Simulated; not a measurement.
The numbers below are computed, except where a source is named.
Cm4+, 92 electrons, occupied as [Rn] 5f5.5 6f0.5 (fractional occupations, a model configuration).

Level of theory: scalar-relativistic Kohn-Sham, BLYP, spin-unpolarised, spherical densities, finite nucleus; Fermi nuclear charge, rms radius 5.8153 fm (a radial shooting solver on a logarithmic mesh with Libxc functionals).

Energy parts (eV):
part                       energy
total                  -848917.92
kinetic                1015867.12
electron-nucleus      -2160375.87
Hartree                 309450.17
exchange-correlation    -13859.33

Orbitals (lengths in bohr, moments of r in powers of bohr; <r^-3> diverges for s and p1/2):
orbital  occ.  eigenvalue (eV)  <r^-3>      <r>      <r^2>
1s          2        -128758.7       -  0.01280  0.0002317
2s          2        -24518.42       -  0.05371   0.003441
2p          6        -20074.80   57050  0.05065   0.003148
3s          2        -6313.271       -   0.1387    0.02205
3p          6        -5091.756   14070   0.1439    0.02404
3d         10        -4097.474    1502   0.1312    0.02009
4s          2        -1685.390       -   0.2989     0.1008
4p          6        -1286.866    3786   0.3237     0.1189
4d         10        -908.7930   371.5   0.3351     0.1291
4f         14        -516.9242   84.58   0.3274     0.1249
5s          2        -419.7085       -   0.6128     0.4195
5p          6        -293.4546   946.0   0.6910     0.5355
5d         10        -166.5304   77.62   0.8003     0.7261
6s          2         -98.4515       -    1.313      1.920
6p          6         -66.3716   171.0    1.586      2.810
5f        5.5         -50.2198   9.624    1.127      1.506
6f        0.5         -17.3741  0.7722    3.807      16.24

The highest occupied level is 6f at -17.374 eV. The electron density at the nucleus is 9.655e+06 e/bohr^3 (large components only). The density falls to 0.001 e/bohr^3 at r = 3.81 bohr. Summed over all electrons, <r^2> = 52.78 bohr^2, which gives a Langevin (diamagnetic) susceptibility term of -41.8 x 10^-6 cm^3/mol.

Timing: the calculation behind this took 0.24 s (wall time) on one thread (processor not recorded).
